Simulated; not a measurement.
Removal energies from the dubnium ion Db+, [Rn] 5f14 6d2 7s2, by Delta-SCF beside the eigenvalue of the level emptied. Method: scalar-relativistic Kohn-Sham, PBEsol, spin-polarised, spherical densities, finite nucleus; Fermi nuclear charge, rms radius of each element as measured or else 0.836 A^(1/3) + 0.57 fm; computed with a radial shooting solver on a logarithmic mesh with Libxc functionals. Open shells are filled with parallel spins first.

[
 {"removed from": "6d", "final configuration": "[Rn] 5f14 6d1 7s2", "Delta-SCF (eV)": "15.632", "-eigenvalue (eV)": "11.214"},
 {"removed from": "7s", "final configuration": "[Rn] 5f14 6d2 7s1", "Delta-SCF (eV)": "16.017", "-eigenvalue (eV)": "12.793"},
 {"removed from": "5f", "final configuration": "[Rn] 5f13 6d2 7s2", "Delta-SCF (eV)": "40.103", "-eigenvalue (eV)": "32.129"},
 {"removed from": "6p", "final configuration": "[Hg] 5f14 6p5 6d2 7s2", "Delta-SCF (eV)": "51.022", "-eigenvalue (eV)": "45.182"}
]

Timing: 5 timed runs behind this took 0.39 to 0.4 s of wall time each (median 0.39 s), on one thread (processor not recorded).
